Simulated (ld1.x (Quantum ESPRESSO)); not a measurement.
Configuration tests for astatine (At) (PAW)

- Element: astatine (At)
- Generator: ld1.x (Quantum ESPRESSO) 7.5
- Type: PAW
- Functional: revPBE
- Relativity: fully relativistic
- Frozen core: [Xe] 4f14
- Valence charge: 17
- Reference configuration: 5d10 6s2 6p5
- Partial waves: 6s (bound): rcut 1.95, rcutus 2.10 bohr; 6s channel at 3.45 Ry: rcut 1.95, rcutus 2.10 bohr; 6p (bound): rcut 2.00, rcutus 2.55 bohr; 6p channel at -0.15 Ry: rcut 2.00, rcutus 2.55 bohr; 5d (bound): rcut 1.40, rcutus 1.90 bohr; 5d channel at -1.35 Ry: rcut 1.40, rcutus 1.90 bohr
- Local potential: all-electron potential smoothed inside 1.55 bohr (lloc = -1)
- Core correction: Bessel-smoothed model core inside 1.15 bohr
- Augmentation charge: BESSEL, radius 1.40 bohr

Open shells are filled in proportion to 2j + 1 (rel_dist='average').

Energies are relative to the spin-unpolarised reference configuration 5d10 6s2 6p5; without spin polarisation the order of configurations can differ from experiment. Not all tests gave a result: test run stopped at test 4 of 7 (negative rho).

```
valence configuration  charge  ΔE all-electron (eV)  error AE − PS (meV)
         5d10 6s2 6p4      +1                10.644                 +6.0
         5d10 6s2 6p3      +2                29.515                  +44
         5d10 6s2 6p2      +3                57.326                 +156
```

The ghost test of this file was not conclusive.

Run time: the calculation behind this needed 4.3 s of wall time on one thread (processor not recorded).
